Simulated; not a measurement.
H₂Te ··· CS₂

The pair of H₂Te (SMILES [TeH2], atoms 1–3) and CS₂ (SMILES S=C=S, atoms 4–6), both closed shells, in one local arrangement (a lower one may exist), relaxed at PBE0-D4/def2-TZVP:

Te1  (0.022, -0.861, -1.720)
H2  (-0.403, -0.316, -3.226)
H3  (0.318, 0.692, -1.231)
S4  (1.129, -0.911, 1.916)
C5  (0.020, 0.162, 2.062)
S6  (-1.086, 1.234, 2.199)
(Å)

Computed with an electronic-structure code (basis: def2-TZVPPD, with def2-QZVPPD for the basis limit); correlated methods freeze the cores. Filled d shells of the heavier atoms are correlated. Core potentials replace the inner electrons of the atoms past krypton. The def2 sets are not built for correlating such inner shells, so the correlated values are less sure here. Extrapolation: Hartree–Fock as exp(−7.88 √X), correlation as X^−2.97. Interaction energies count from these two fragments, frozen as in the pair, with the counterpoise correction; negative means bound.

Q: What is the interaction energy by CCSD(T) at an estimated basis limit (MP2 extrapolated from triple and quadruple zeta, plus CCSD(T) − MP2 in triple zeta)? (Judge from chemistry; the value comes from the calculation.)

A: The calculation gives: -8.4 kJ/mol. Hartree–Fock alone gives 5.4 kJ/mol at the basis limit, so without correlation the pair would not bind at this distance. Plain CCSD(T) in triple zeta gives -5.7 kJ/mol; the step to the limit is large here, so the limit is uncertain. It counts from the two fragments frozen as in the pair.

Q: Which atoms make the shortest contact between the fragments?

A: H3 and C5, 3.35 Å apart.

Basis-set superposition shift (counterpoise-corrected less uncorrected): CCSD(T) 2.7; MP2 2.6; HF 0.2; PBE0-D4 0.1; wB97M-V 0.2 kJ/mol.

The T1 diagnostic stays at or below 0.021.

For scale, one of the runs: CCSD(T)/def2-TZVPPD, 232 basis functions, launched by `dft run in.yaml --threads 4 --pin off --events-out ev --progress --plain --max-ram 9574MiB`. The run took 68 s on 4 CPU threads of an Intel Xeon Platinum 8375C (shared host), with 4.2 GiB of host memory at its peak.
